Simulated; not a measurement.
Mulliken charges of C2H2F2OSi (`OC1=C(F)[SiH]1F`) from PBE/def2-TZVPP (PBE0-D4/def2-TZVP geometry).

```json
{"atom": "O1", "x (Å)": "1.631", "y (Å)": "-0.028", "z (Å)": "1.166", "charge (e)": "-0.221"}
{"atom": "C2", "x (Å)": "0.605", "y (Å)": "-0.045", "z (Å)": "0.314", "charge (e)": "0.057"}
{"atom": "C3", "x (Å)": "0.467", "y (Å)": "-0.173", "z (Å)": "-1.017", "charge (e)": "0.077"}
{"atom": "F4", "x (Å)": "1.294", "y (Å)": "-0.337", "z (Å)": "-2.035", "charge (e)": "-0.140"}
{"atom": "Si5", "x (Å)": "-1.115", "y (Å)": "0.045", "z (Å)": "-0.243", "charge (e)": "0.358"}
{"atom": "F6", "x (Å)": "-1.941", "y (Å)": "1.408", "z (Å)": "-0.273", "charge (e)": "-0.278"}
{"atom": "H7", "x (Å)": "1.297", "y (Å)": "0.064", "z (Å)": "2.063", "charge (e)": "0.218"}
{"atom": "H8", "x (Å)": "-2.145", "y (Å)": "-0.992", "z (Å)": "-0.031", "charge (e)": "-0.071"}
```

Task: By hand: the dipole of these point charges (1 e Å = 4.8032 D).

Result: Σ q r = (0.104, -0.253, 0.408) e Å, of length 0.491 e Å = 2.36 D.

Task: How does the dipole of the full density compare? (An estimate is asked.)

Result: The calculation gave: (-0.105, -0.135, 0.479) e Å, 2.44 D; the point charges give 0.97 times that, at 29° from its direction.

Point charges leave out the atoms' own dipoles, such as those of lone pairs, and Mulliken's split depends on the basis, so the two needn't agree.

Wall times of runs on this molecule (8 atoms): PBE0-D4/def2-TZVPP single point, 2.6 s; PBE0-D4/def2-TZVP relaxation, 25 s; PBE0-D4/def2-TZVP vibrational analysis, 1.8 min. They ran on 4 threads of Arm Neoverse V1. The hosts were shared, and the program was a development build.
